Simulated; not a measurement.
Db6+, configuration [Rn] 5f13. All-electron calculation, Dirac Kohn-Sham, PBE, spin-unpolarised, spherical densities, finite nucleus; open shells fill j = l - 1/2 first; Fermi nuclear charge, rms radius 5.96 fm (estimated from 0.836 A^(1/3) + 0.57 fm). Program: a radial shooting solver on a logarithmic mesh with Libxc functionals.

Normalised radial functions P(r) = r R(r) (large component), r in bohr:

r,6p3/2
0.0005514,0.0008
0.0007354,0.0013
0.0009808,0.0022
0.001319,0.0037
0.001759,0.0062
0.002346,0.0102
0.003129,0.0166
0.004173,0.0268
0.00561,0.0427
0.007483,0.0654
0.009981,0.0965
0.01331,0.1350
0.01775,0.1751
0.02387,0.2024
0.03184,0.1898
0.04246,0.1101
0.05664,-0.0428
0.07554,-0.2135
0.1016,-0.2702
0.1355,-0.0890
0.1807,0.2411
0.241,0.3738
0.3214,0.0457
0.4286,-0.4525
0.5763,-0.4601
0.7686,0.1761
1.025,0.8505
1.367,1.0079
1.824,0.6801
2.452,0.2670
3.27,0.0584
4.362,0.0058

6p3/2: eigenvalue -100.29 eV, 4 radial nodes at r = 0.0528, 0.147, 0.330, 0.720 bohr, <r> = 1.39 bohr, 90 % of the charge inside 1.97 bohr.

Timing: the calculation behind this needed 0.2 s of wall time on one thread (processor not recorded).
